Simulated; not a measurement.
Coupled-cluster diagnostics for Be₃O₃.

Geometry of the singlet (r2SCAN-D4/def2-SVP):

Cartesian coordinates in Å:
```
Be -0.161 0.727 2.012
Be 0.055 -0.236 -0.657
Be 0.277 -1.198 -3.333
O 0.143 -0.739 -2.020
O -0.272 1.206 3.345
O -0.042 0.241 0.653
```

Correlated methods freeze 3 core orbitals. The geometry of the singlet was relaxed on an unsound state (an occupied level 0.27 eV above an empty one). Another isomer (singlet) lies 5.57 eV lower at PBE0-D4/def2-TZVP; other spin states weren't run for this one.

Q: Estimate the CCSD(T) correlation energy, the shares of MP2 and (T), T1 and the reference's ⟨S²⟩ for: charge 0, singlet, own geometry in def2-TZVPP; and the rough time on 4 threads of Intel Xeon Platinum 8488C on a shared host.

A: 
```
                          state       basis  correlation (eV)  MP2 share (%)  (T) share (%)     T1  ⟨S²⟩ (pure)  wall time                                                            remarks
charge 0, singlet, own geometry  def2-TZVPP           -37.660           74.5           27.9  0.142  0.00 (0.00)       44 s  flagged by the program, large T1 (0.142), restricted SCF unstable
```
Customary marks for T1 are 0.02 (closed shells), 0.045 (open shells) and about 0.05 (3d metals). T1 exceeds 0.02 in 1 of 1 rows and 0.045 in 1; the higher it lies, the less the single-reference result can be trusted.
